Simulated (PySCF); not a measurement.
Ligands exchanged one at a time, Si Br-C2H5. All species are isolated molecules in the gas phase. One relaxed conformer stands for each flexible species; it need not be the lowest. Strings in code marks are SMILES.

The S1 excitation (TDA) from two functionals at the same geometries (B3LYP-D3(BJ)/def2-SVP), both in PySCF: PBE-D3(BJ)/def2-TZVP and B3LYP-D3(BJ)/def2-TZVP. B3LYP has the VWN-RPA correlation part, as in Gaussian. Excitations are Tamm–Dancoff values on a coarser integration grid. The basis has no diffuse functions, so Rydberg states are missing or too high.

| species | PBE-D3(BJ)/def2-TZVP (eV) |
|---|---|
| 0 of 4 Br replaced by C2H5 (`Br[Si](Br)(Br)Br`) | 4.77 |
| 1 of 4 Br replaced by C2H5 (`Br[Si](Br)(Br)CC` (C–C–Si–Br torsion 60°)) | 5.36 |
| 2 of 4 Br replaced by C2H5 (`CC[Si](Br)(Br)CC` (C–C–Si–Br torsion 64°, Br–Si–C–C torsion -178°)) | 5.96 |
| 3 of 4 Br replaced by C2H5 (`CC[Si](Br)(CC)CC`) | 6.36 |
| 4 of 4 Br replaced by C2H5 (`CC[Si](CC)(CC)CC`) | 6.55 |

### Question
What does B3LYP-D3(BJ)/def2-TZVP give for each?

### Answer

- 0 of 4 Br replaced by C2H5 (`Br[Si](Br)(Br)Br`): 5.27
- 1 of 4 Br replaced by C2H5 (`Br[Si](Br)(Br)CC` (C–C–Si–Br torsion 60°)): 5.83
- 2 of 4 Br replaced by C2H5 (`CC[Si](Br)(Br)CC` (C–C–Si–Br torsion 64°, Br–Si–C–C torsion -178°)): 6.49
- 3 of 4 Br replaced by C2H5 (`CC[Si](Br)(CC)CC`): 6.96
- 4 of 4 Br replaced by C2H5 (`CC[Si](CC)(CC)CC`): 7.22
Over these rows, drawn at random from the members with no instability flagged (it was tested for open shells, ions and some series alone), PBE minus B3LYP-D3(BJ): mean -0.55 eV, from -0.67 eV to -0.46 eV.
